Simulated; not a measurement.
`C[B](F)[GeH3]` + HCl → `F[B](Cl)[GeH3]` + CH₄  (ligand exchange at a B–C bond)

Isolated molecules relaxed with PBE0-D4/def2-TZVP; ΔE leaves out vibrations. CCSD(T)/CBS adds triple-zeta CCSD(T) − MP2 to the extrapolated MP2 energy (def2 sets, frozen cores). This one scheme is used for every species. Functionals use def2-TZVPP. B3LYP here is the variant with VWN-RPA as its local correlation; programs differ in this. For Ge outer-core shells are correlated without core-valence functions, which leaves a few kJ/mol of doubt a bond. Scalar relativity is left out up to krypton.

`C[B](F)[GeH3]`:

Z-matrix (Å, degrees):
```
C
B 1 1.555
H 1 1.096 2 110.1
H 1 1.092 2 113.6 3 122.8
H 1 1.096 2 109.6 3 -115.0
F 2 1.329 1 119.3 3 -124.2
Ge 2 2.089 1 124.4 3 56.0
H 7 1.540 2 111.0 1 -120.5
H 7 1.540 2 111.0 1 120.5
H 7 1.540 2 112.1 1 -0.0
```

HCl:

Cartesian coordinates in Å:
```
Cl 0.227 0.159 0.576
H -0.227 -0.159 -0.576
```

`F[B](Cl)[GeH3]`:

Z-matrix (Å, degrees):
```
Ge
B 1 2.074
H 1 1.536 2 111.7
H 1 1.536 2 109.3 3 -120.9
H 1 1.536 2 109.3 3 121.0
Cl 2 1.753 1 120.8 3 -179.9
F 2 1.315 1 122.0 3 0.1
```

CH₄:

Cartesian coordinates in Å:
```
C 0.000 0.000 0.000
H 0.345 -0.978 -0.334
H 0.677 0.769 -0.371
H -0.018 0.026 1.089
H -1.003 0.182 -0.385
```

Problem. Is it downhill or uphill in electronic energy at CCSD(T)/CBS, and by how much? (An estimate is asked.)

Solution. Computed: Downhill: ΔE = -91.4 kJ/mol.

Problem. What do these levels give: B3LYP-D4, CAM-B3LYP-D4, ωB97X-V, LC-ωPBE, HF/def2-SVP, CCSD/def2-SVP? (Estimate.)

Solution. The calculation gave: B3LYP-D4 -93.5, CAM-B3LYP-D4 -91.2, ωB97X-V -91.8, LC-ωPBE -89.2, HF/def2-SVP -98.6, CCSD/def2-SVP -100.8 kJ/mol.

Largest T1 diagnostic among the species: 0.013.

At CCSD(T), def2-SVP lies −11.3 kJ/mol from the extrapolated value and def2-TZVPP −0.4 kJ/mol. Leaving LDA and LC-ωPBE aside and taking each functional with its dispersion term where it has one, the values, not all of them listed here, spread over 5.0 kJ/mol, from r2SCAN-D4 to CAM-B3LYP-D4. LDA lies +4.6 kJ/mol from PBE without D4.

Wall times of runs on species here (2 to 10 atoms): PBE0-D4/def2-TZVPP single point (4 runs), 0.2 to 2.9 s each; B3LYP-D4/def2-TZVPP single point (4 runs), 0.25 to 4.4 s each; r2SCAN-D4/def2-TZVPP single point (4 runs), 0.6 to 4.6 s each; wB97X-V/def2-TZVPP single point (4 runs), 0.6 to 7.5 s each; PBE0-D4/def2-TZVP relaxation (4 runs), 0.65 to 22 s each; PBE0-D4/def2-TZVP vibrational analysis (4 runs), 1.5 to 91 s each. They ran on 2 to 4 threads of AMD EPYC 9R45 (where recorded). Some hosts were shared, so the times are rough. The program was a development build.
